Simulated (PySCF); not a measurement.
C₄H₁₂ClGaO, singlet, at a GFN2-xTB geometry (such geometries of metal compounds can be far from the true shape); PySCF with CASSCF(4,6)/STO-3G.

Input for PySCF:
```python
from pyscf import gto, scf, mcscf
import numpy

mol = gto.M(
    atom='''
Ga   -0.29964908    0.58733321    0.32806645
Cl    1.70591226    1.25536823    0.15214342
C    -0.80568562   -0.00024015    2.21943641
H    -1.78066479   -0.48715057    2.28028607
H    -0.83769678    0.87439446    2.87525112
H    -0.05085816   -0.67823278    2.62798089
C    -1.56414959    1.29360309   -1.11379062
H    -2.43406139    0.64778072   -1.24572023
H    -1.05391147    1.38339191   -2.07664388
H    -1.93203055    2.28785038   -0.84926358
C     0.67848358   -1.56312181   -1.84658943
O     0.00864280   -1.47218155   -0.60495706
C    -0.41787805   -2.72396992   -0.11149400
H     0.01243832   -1.96539196   -2.61723030
H     0.98386081   -0.55070080   -2.11130090
H     1.56512866   -2.19939203   -1.76064807
H     0.43808445   -3.38804578    0.04904225
H    -1.11687220   -3.19644649   -0.81034176
H    -0.91856834   -2.53682106    0.83637287
''',
    basis='sto-3g',
    verbose=4,
)

mf = scf.RHF(mol)
mf.kernel()
mc = mcscf.CASSCF(mf, 6, 4)
mc.fix_spin_(ss=0.0)
mc.kernel()
occ = numpy.linalg.eigvalsh(mc.fcisolver.make_rdm1(mc.ci, mc.ncas, mc.nelecas))[::-1]
ss = mc.fcisolver.spin_square(mc.ci, mc.ncas, mc.nelecas)[0]
print('natural occupations', occ.round(4), ' <S^2>', round(ss, 4))
```

Task: What does PySCF print? Leave out banner, timings and long lists.

Result: 
```
PySCF version 2.14.0

[INPUT] verbose = 4
[INPUT] num. atoms = 19
[INPUT] num. electrons = 92
[INPUT] charge = 0
[INPUT] spin (= nelec alpha-beta = 2S) = 0
[INPUT] symmetry False subgroup None
[INPUT] Mole.unit = angstrom
[INPUT] Symbol           X                Y                Z      unit          X                Y                Z       unit  Magmom
[...]
nuclear repulsion = 693.474612600156
number of shells = 40
number of NR pGTOs = 192
number of NR cGTOs = 64
basis = sto-3g
ecp = {}

******** <class 'pyscf.scf.hf.RHF'> ********
method = RHF
initial guess = minao
damping factor = 0
level_shift factor = 0
DIIS = <class 'pyscf.scf.diis.CDIIS'>
diis_start_cycle = 1
diis_space = 8
diis_damp = 0
SCF conv_tol = 1e-09
SCF conv_tol_grad = None
SCF max_cycles = 50
direct_scf = True
direct_scf_tol = 1e-13
Set gradient conv threshold to 3.16228e-05
Initial guess from minao.
init E= -2583.6854952602
[...]
cycle= 1 E= -2585.83789246667  delta_E= -2.15  |g|= 0.616  |ddm|= 4.82
[...]
cycle= 2 E= -2586.00802466083  delta_E= -0.17  |g|= 0.158  |ddm|= 1.25
[...]
cycle= 3 E= -2586.01759162307  delta_E= -0.00957  |g|= 0.0424  |ddm|= 0.273
[...]
cycle= 4 E= -2586.01862640109  delta_E= -0.00103  |g|= 0.011  |ddm|= 0.0992
[...]
cycle= 5 E= -2586.01874014986  delta_E= -0.000114  |g|= 0.00403  |ddm|= 0.0391
[...]
cycle= 6 E= -2586.01876963306  delta_E= -2.95e-05  |g|= 0.00168  |ddm|= 0.0244
[...]
cycle= 7 E= -2586.0187759996  delta_E= -6.37e-06  |g|= 0.000625  |ddm|= 0.0134
[...]
cycle= 8 E= -2586.01877686249  delta_E= -8.63e-07  |g|= 0.000275  |ddm|= 0.00455
[...]
cycle= 9 E= -2586.01877704182  delta_E= -1.79e-07  |g|= 0.000133  |ddm|= 0.00187
[...]
cycle= 10 E= -2586.01877709004  delta_E= -4.82e-08  |g|= 5.89e-05  |ddm|= 0.00104
[...]
cycle= 11 E= -2586.01877709919  delta_E= -9.15e-09  |g|= 2.18e-05  |ddm|= 0.000497
[...]
cycle= 12 E= -2586.01877710029  delta_E= -1.1e-09  |g|= 5.73e-06  |ddm|= 0.000193
[...]
cycle= 13 E= -2586.01877710035  delta_E= -6.46e-11  |g|= 1.56e-06  |ddm|= 4.14e-05
[...]
Extra cycle  E= -2586.01877710036  delta_E= -1.82e-12  |g|= 1.07e-06  |ddm|= 4.87e-06
converged SCF energy = -2586.01877710036

******** <class 'pyscf.mcscf.mc1step.CASSCF'> ********
CAS (2e+2e, 6o), ncore = 44, nvir = 14
max_cycle_macro = 50
max_cycle_micro = 4
conv_tol = 1e-07
conv_tol_grad = None
orbital rotation max_stepsize = 0.02
orbital rotation threshold for CI restart = 0.01
augmented hessian ah_max_cycle = 30
augmented hessian ah_conv_tol = 1e-12
[...]
CASCI E = -2586.02032254127  S^2 = 0.0000000
[...]
               |grad[o]|=0.00102  |grad[c]|=0.00213  |ddm|=0.00167  |maxRot[o]|=0.00551
macro iter  41 (  6 JK    2 micro), CASSCF E = -2586.04078434927  dE = -4.27800614e-05  S^2 = 0.0000000
               |grad[o]|=0.000836  |grad[c]|=0.00102  |ddm|=0.00246  |maxRot[o]|=0.0235
macro iter  42 (  8 JK    3 micro), CASSCF E = -2586.04074890146  dE =  3.54478125e-05  S^2 = 0.0000000
               |grad[o]|=0.000691  |grad[c]|=0.000899  |ddm|=0.00147  |maxRot[o]|=0.0206
macro iter  43 ( 21 JK    4 micro), CASSCF E = -2586.04074956660  dE = -6.65135758e-07  S^2 = 0.0000000
               |grad[o]|=0.00101  |grad[c]|=0.00187  |ddm|=0.00142  |maxRot[o]|=0.00289
macro iter  44 (  6 JK    2 micro), CASSCF E = -2586.04078706398  dE = -3.74973843e-05  S^2 = 0.0000000
               |grad[o]|=0.000783  |grad[c]|=0.000766  |ddm|=0.00235  |maxRot[o]|=0.0227
macro iter  45 (  8 JK    3 micro), CASSCF E = -2586.04075484402  dE =  3.22199658e-05  S^2 = 0.0000000
               |grad[o]|=0.000625  |grad[c]|=0.000777  |ddm|=0.00126  |maxRot[o]|=0.0202
macro iter  46 ( 21 JK    4 micro), CASSCF E = -2586.04075480346  dE =  4.05525498e-08  S^2 = 0.0000000
               |grad[o]|=0.000961  |grad[c]|=0.00176  |ddm|=0.00133  |maxRot[o]|=0.00254
macro iter  47 ( 25 JK    4 micro), CASSCF E = -2586.04077681972  dE = -2.20162578e-05  S^2 = 0.0000000
               |grad[o]|=0.000734  |grad[c]|=0.000657  |ddm|=0.000625  |maxRot[o]|=0.0121
macro iter  48 (  6 JK    2 micro), CASSCF E = -2586.04079148465  dE = -1.46649281e-05  S^2 = 0.0000000
               |grad[o]|=0.000499  |grad[c]|=0.000303  |ddm|=0.00143  |maxRot[o]|=0.0123
macro iter  49 ( 11 JK    4 micro), CASSCF E = -2586.04074961467  dE =  4.18699783e-05  S^2 = 0.0000000
               |grad[o]|=0.000503  |grad[c]|=0.00183  |ddm|=0.00155  |maxRot[o]|=0.0247
macro iter  50 ( 21 JK    4 micro), CASSCF E = -2586.04074941805  dE =  1.96622295e-07  S^2 = 0.0000000
               |grad[o]|=0.000898  |grad[c]|=0.00126  |ddm|=0.00102  |maxRot[o]|=0.00152
1-step CASSCF not converged,  50 macro (773 JK 167 micro) steps
CASSCF canonicalization
Density matrix diagonal elements [1.97382330e+00 1.98181526e+00 1.40817444e-03 2.58465711e-02
 1.58673612e-02 1.23933702e-03]
CASSCF energy = -2586.04074941805
CASCI E = -2586.04074941805  E(CI) = -4.11509798571387  S^2 = 0.0000000
natural occupations [1.9853e+00 1.9731e+00 2.7300e-02 1.3200e-02 6.0000e-04 5.0000e-04]  <S^2> 0.0
```

Convergence was not reached.
